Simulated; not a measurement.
Task: The mean radii <r> (bohr) of the occupied orbitals of an atom or ion are listed with their occupations. All-electron calculation, scalar-relativistic Kohn-Sham, XLYP, spin-unpolarised, spherical densities, point nucleus. Program: a radial shooting solver on a logarithmic mesh with Libxc functionals.

orbital  occ.      <r>
1s          2  0.01216
2s          2  0.05104
2p          6  0.04872
3s          2   0.1320
3p          6   0.1382
3d         10   0.1262
4s          2   0.2837
4p          6   0.3093
4d         10   0.3197
4f         14   0.3100
5s          2   0.5769
5p          6   0.6543
5d         10   0.7556
6s          1    1.251
6p          6    1.553
5f         10    1.071
6d          1    2.279

Name the element and its charge.

Result: Z = 99, einsteinium, charge +3: Es3+ in [Xe] 4f14 5d10 5f10 6s1 6p6 6d1. The 1s radius gives Z: for a bare nucleus <r> = (2 gamma + 1)/(2Z) with gamma = sqrt(1 - (Z/c)^2), 0.01203 bohr for Z = 99, and screening makes it slightly larger (0.01216 here). The occupations add up to 96, and the charge is Z minus that.

The run behind this took 0.2 s (wall time) on one thread (processor not recorded).
